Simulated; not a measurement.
Steps of a relaxation of C3H7ClZn (`C[CH](C)[Zn][Cl]`) with RKS PBE0-D4/def2-TZVP.

```sh
$ dft run in.yaml --threads 4 --pin off --events-out ev --progress --plain --max-ram 11315MiB
```

```yaml
crystal:
  periodic: [false, false, false]
  atoms:
    - {symbol: C, position_ang: [-1.236864, -0.494025, 0.480751]}
    - {symbol: C, position_ang: [0.078798, 0.279283, 0.325863]}
    - {symbol: C, position_ang: [1.268040, -0.648306, 0.045680]}
    - {symbol: Zn, position_ang: [-0.070799, 1.670155, -1.045499]}
    - {symbol: Cl, position_ang: [-0.233586, 3.162233, -2.558916]}
    - {symbol: H, position_ang: [-2.091376, 0.163186, 0.742813]}
    - {symbol: H, position_ang: [-1.511468, -1.041104, -0.446146]}
    - {symbol: H, position_ang: [-1.152836, -1.258892, 1.287046]}
    - {symbol: H, position_ang: [0.276917, 0.834452, 1.269831]}
    - {symbol: H, position_ang: [2.232640, -0.102955, -0.008953]}
    - {symbol: H, position_ang: [1.147686, -1.205201, -0.907865]}
    - {symbol: H, position_ang: [1.369847, -1.413926, 0.849193]}
basis:
  gaussian: {orbitals: def2-TZVP}
hamiltonian: {xc: pbe0, dispersion: d4}
relax: {f_tol: 0.005, max_steps: 150}
```

Positions (Å) and forces (eV/Å) along the path, 6 of 6 steps:

```xyz
12
step=1 energy=-64156.1529 eV
C    -1.237   -0.494    0.481   -0.228   -0.245    0.065
C     0.079    0.279    0.326    0.054    0.101    0.271
C     1.268   -0.648    0.046    0.206   -0.272   -0.010
Zn   -0.071    1.670   -1.045   -0.014    0.122   -0.128
Cl   -0.234    3.162   -2.559    0.018   -0.163    0.175
H    -2.091    0.163    0.743    0.428   -0.297   -0.131
H    -1.511   -1.041   -0.446    0.148    0.276    0.436
H    -1.153   -1.259    1.287   -0.020    0.366   -0.374
H     0.277    0.834    1.270   -0.091   -0.296   -0.420
H     2.233   -0.103   -0.009   -0.479   -0.242    0.028
H     1.148   -1.205   -0.908    0.042    0.282    0.454
H     1.370   -1.414    0.849   -0.064    0.368   -0.366
12
step=2 energy=-64156.1882 eV
C    -1.223   -0.497    0.479   -0.124   -0.043    0.010
C     0.078    0.286    0.317    0.021   -0.032    0.126
C     1.255   -0.650    0.049    0.114   -0.057   -0.032
Zn   -0.071    1.677   -1.051   -0.003    0.016   -0.028
Cl   -0.233    3.164   -2.552    0.006   -0.048    0.059
H    -2.071    0.149    0.742    0.107   -0.093   -0.037
H    -1.493   -1.039   -0.437    0.042    0.078    0.127
H    -1.128   -1.251    1.277    0.008    0.120   -0.114
H     0.274    0.827    1.256   -0.028   -0.065   -0.138
H     2.212   -0.116   -0.002   -0.124   -0.079    0.003
H     1.134   -1.201   -0.893    0.012    0.080    0.132
H     1.344   -1.404    0.849   -0.032    0.123   -0.107
12
step=3 energy=-64156.1914 eV
C    -1.224   -0.496    0.478    0.019   -0.014    0.000
C     0.078    0.282    0.316   -0.001    0.036   -0.025
C     1.256   -0.649    0.048   -0.020   -0.012    0.007
Zn   -0.071    1.671   -1.049    0.001   -0.005    0.003
Cl   -0.233    3.160   -2.541   -0.001    0.010   -0.004
H    -2.069    0.147    0.737    0.001    0.011    0.001
H    -1.491   -1.038   -0.433   -0.002   -0.007   -0.011
H    -1.126   -1.243    1.275   -0.003   -0.014    0.015
H     0.273    0.825    1.248    0.002    0.005    0.009
H     2.209   -0.118   -0.006    0.001    0.011    0.002
H     1.134   -1.201   -0.888   -0.002   -0.007   -0.011
H     1.342   -1.395    0.847    0.006   -0.015    0.014
12
step=4 energy=-64156.1915 eV
C    -1.223   -0.497    0.478   -0.004    0.002    0.002
C     0.078    0.284    0.315   -0.001   -0.004   -0.007
C     1.254   -0.650    0.049    0.004    0.001    0.000
Zn   -0.072    1.673   -1.051    0.000   -0.006   -0.001
Cl   -0.233    3.165   -2.540    0.000    0.004    0.002
H    -2.068    0.146    0.736   -0.004    0.001    0.001
H    -1.489   -1.041   -0.433    0.001   -0.001   -0.002
H    -1.124   -1.243    1.277    0.001    0.000    0.002
H     0.273    0.827    1.247    0.001    0.003    0.003
H     2.207   -0.119   -0.006    0.004    0.001    0.000
H     1.132   -1.204   -0.887   -0.001   -0.001   -0.001
H     1.340   -1.396    0.850   -0.001    0.000    0.002
12
step=5 energy=-64156.1916 eV
C    -1.223   -0.497    0.478   -0.001   -0.001    0.002
C     0.077    0.282    0.311    0.001    0.005    0.002
C     1.254   -0.651    0.049    0.002   -0.001    0.002
Zn   -0.072    1.672   -1.054    0.000   -0.007    0.004
Cl   -0.233    3.173   -2.534    0.000    0.004   -0.003
H    -2.068    0.146    0.733    0.000    0.000    0.000
H    -1.489   -1.045   -0.431    0.001    0.000   -0.002
H    -1.124   -1.240    1.279    0.000    0.000    0.001
H     0.273    0.828    1.242   -0.001   -0.001   -0.005
H     2.208   -0.120   -0.007    0.000    0.000    0.000
H     1.133   -1.209   -0.885   -0.002    0.001   -0.001
H     1.341   -1.394    0.853    0.000    0.000    0.000
12
step=6 energy=-64156.1916 eV
C    -1.223   -0.497    0.478    0.000    0.000    0.000
C     0.078    0.282    0.311    0.000    0.000   -0.001
C     1.254   -0.652    0.049    0.000    0.000    0.000
Zn   -0.072    1.671   -1.055    0.000    0.000    0.000
Cl   -0.234    3.175   -2.533    0.000    0.000    0.000
H    -2.069    0.146    0.732    0.000    0.000    0.000
H    -1.488   -1.046   -0.430    0.000    0.000    0.000
H    -1.124   -1.240    1.280    0.000    0.000    0.000
H     0.273    0.829    1.241    0.000    0.000    0.000
H     2.208   -0.120   -0.008    0.000    0.000    0.000
H     1.132   -1.210   -0.884    0.000    0.000    0.000
H     1.341   -1.393    0.853    0.000    0.000    0.000
```

Run time 24 s (4 threads of an Intel Xeon Platinum 8488C on a shared host); peak host memory 0.74 GiB.
